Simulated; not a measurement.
The numbers below are computed, except where a source is named.
Ir, configuration [Xe] 4f14 5d7 5f2 (not the ground configuration).

Code: a radial shooting solver on a logarithmic mesh with Libxc functionals. Model: Dirac Kohn-Sham, LDA (Slater exchange, Perdew-Wang correlation), spin-unpolarised, spherical densities, finite nucleus; open shells are shared between the two j in proportion to 2j + 1; Fermi nuclear charge, rms radius 5.4032 fm.

Energy parts (hartree):
total: -17843.6158
kinetic: 20316.4817
electron-nucleus: -44748.7470
Hartree: 6926.9503
exchange-correlation: -338.3008

Orbitals (lengths in bohr, moments of r in powers of bohr):
orbital      occ.  eigenvalue (hartree)      <r>      <r^2>   <1/r>  small-component weight
1s1/2           2             -2790.487  0.01745  0.0004202   92.06                8.49e-02
2s1/2           2             -488.2307  0.07301   0.006369   22.54                1.94e-02
2p1/2           2             -468.0001  0.06019   0.004520   22.52                1.95e-02
2p3/2           4             -408.2557  0.06850   0.005712   18.58                1.74e-02
3s1/2           2             -114.5026   0.1901    0.04146   8.274                6.43e-03
3p1/2           2             -105.3831   0.1802    0.03787   8.194                6.38e-03
3p3/2           4             -92.30520   0.1955    0.04436   7.171                5.79e-03
3d3/2           4             -76.96491   0.1705    0.03415   7.070                5.68e-03
3d5/2           6             -74.13605   0.1752    0.03592   6.833                5.51e-03
4s1/2           2             -24.74084   0.4235     0.2027   3.495                2.16e-03
4p1/2           2             -20.88793   0.4268     0.2075   3.387                2.07e-03
4p3/2           4             -17.78567   0.4608     0.2416   3.029                1.84e-03
4d3/2           4             -11.44288   0.4721     0.2581   2.823                1.64e-03
4d5/2           6             -10.86688   0.4835     0.2705   2.739                1.58e-03
4f5/2           6              -2.79004   0.5314     0.3460   2.334                1.20e-03
4f7/2           8              -2.67524   0.5391     0.3564   2.300                1.17e-03
5s1/2           2              -4.03538   0.9781      1.074   1.395                5.23e-04
5p1/2           2              -2.81937    1.063      1.279   1.268                4.42e-04
5p3/2           4              -2.31464    1.163      1.531   1.138                3.75e-04
5d3/2         2.8              -0.71810    1.596      2.985  0.8199                2.00e-04
5d5/2         4.2              -0.66938    1.652      3.202  0.7897                1.87e-04
5f5/2    0.857143              -0.02283    10.52      126.0  0.1113                2.79e-06
5f7/2     1.14286              -0.02282    10.52      126.1  0.1112                2.79e-06

The highest occupied level is 5f7/2 at -0.621 eV. The density falls to 0.001 e/bohr^3 at r = 3.72 bohr.

The run behind this took 0.2 s (wall time) on one thread (processor not recorded).
